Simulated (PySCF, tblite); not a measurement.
Compound: C5H9BrCl (doublet state).
SMILES: `[CH2][C@H](C)[C@H](Cl)CBr`

Jobs on this species (16 atoms, 91 electrons) with PySCF (density fitting) and tblite. Hardware of each: an Arm Neoverse V1 with one thread, shared host. Other jobs ran on the host; a repeat could differ by tens of per cent or more.

| level and settings | work | basis functions | SCF cycles | wall time |
| --- | --- | --- | --- | --- |
| UKS B3LYP, def2-TZVP with a decontracted core on Br, pcH-1 on C Cl H, non-relativistic, mean-field spin-orbit, GIAO | unrestricted SCF, g, hyperfine, density and orbital grids written | 336 | ? | ? |
| GFN2-xTB | L-BFGS relaxation | – | – | – |
| GFN2-xTB | Hessian by finite differences | – | – | – |

Task: Fill in the missing figures.

Result: 
- UKS B3LYP, def2-TZVP with a decontracted core on Br, pcH-1 on C Cl H, non-relativistic, mean-field spin-orbit, GIAO; unrestricted SCF, g, hyperfine, density and orbital grids written: 4.7 min, 13 SCF cycles
